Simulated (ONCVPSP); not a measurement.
# Logarithmic derivatives: thorium, ONCV

- Element: thorium
- Generator: ONCVPSP 4.0.1
- Type: optimised norm-conserving Vanderbilt (ONCV)
- Functional: revPBE
- Relativity: fully relativistic
- Frozen core: [Xe] 4f14
- Valence charge: 22
- Reference configuration: 5d10 6s2 6p6 6d2 7s1 7p1
- Partial waves: 6s+7s: rc 2.40 bohr, ncon 3, nbas 7, qcut 6 1/bohr, 2 projectors; 6p+7p: rc 3.10 bohr, ncon 4, nbas 7, qcut 4.7 1/bohr, 2 projectors; 5d+6d: rc 1.80 bohr, ncon 3, nbas 8, qcut 7.2 1/bohr, 2 projectors; f scattering state at 0.14 Ha: rc 2.55 bohr, ncon 5, nbas 10, qcut 4.8 1/bohr, 1 projector
- Local potential: polynomial inside 1.25 bohr (lpopt 3, dvloc0 0 Ha)
- Core correction: Teter function, fcfact 3, rcfact 1.35

Open shells are filled in proportion to 2j + 1.

In the f channel the program set the typed energies aside and used -0.170 Ha (j = l + 1/2; the other j can differ).

The phase is arctan(r·R′/R) of the radial function R(r), unwrapped; energies in Ha, scanned from -5 to 5 Ha. A pole is an energy at which the radial function vanishes at the test radius. The pseudo phase is shifted by a multiple of π to meet the all-electron one at the reference energy, and phase errors are pseudo minus all-electron; the curves can meet again beyond the range given. Levels narrower than the energy grid can be missing from the lists of poles. Where the grid stepped over a known ghost or core level, its pole and its step of π were put in at the level’s energy.

Problem. For each channel, where are the poles, and over which energies does the pseudopotential scatter like the atom?

Solution.

```tsv
channel	radius (bohr)	reference energy (Ha)	poles, all-electron	poles, pseudo	unbroken range about the reference energy with phases within 0.05 rad	phase error 1 Ha above the reference energy (rad)
s	2.44	-0.19	-1.49, 3.25	-3.80, -1.49, 3.17	-3.8 to 4.7	-0.002
p3/2	3.14	-0.06	-0.70, 2.00	-0.70, 2.02	below 3.5	+0.004
p1/2	3.14	-0.08	-1.05, 1.58	-1.05, 1.00, 1.68	below 1.0	-0.031
d5/2	1.83	-0.14	-3.12, 4.18	-3.12, 4.05	the whole range	-0.002
d3/2	1.83	-0.16	-3.40, 3.91	-3.40, 3.88	the whole range	-0.001
f7/2	2.59	-0.17	-0.00, 2.89	0.00, 2.64	below 0.3	+0.359
f5/2	2.59	-0.17	-0.04, 2.85	-0.03, 2.75	below 0.3	+0.419
```

Note: ghosts flagged at negative energy: s at -103.5 eV (a further GHOST(-) flag falls on a real empty level of the atom); GHOST(+) flagged for p3/2 at 1.61 eV, p1/2 at 27.6 eV, f7/2 at 75.4 eV, f5/2 at 77.9 eV. A true bound ghost makes a file unfit for plane-wave use.

Phases in the f5/2 channel:

```tsv
E (Ha)	all-electron	pseudo
-4.96	1.433	1.432
-4.48	1.425	1.424
-4.00	1.415	1.414
-3.52	1.403	1.402
-3.04	1.388	1.388
-2.56	1.369	1.368
-2.08	1.342	1.342
-1.60	1.300	1.301
-1.12	1.224	1.228
-0.64	0.983	0.998
-0.16	-1.347	-1.346
0.32	-1.881	-1.831
0.80	-2.532	-2.167
1.28	-4.058	-3.166
1.76	-4.476	-4.179
2.24	-4.615	-4.487
2.72	-4.695	-4.693
3.20	-4.759	-7.417
3.68	-4.834	-7.700
4.16	-4.970	-7.763
4.64	-5.527	-7.799
```

The ONCVPSP run behind this took 10 s on one thread (processor not recorded).
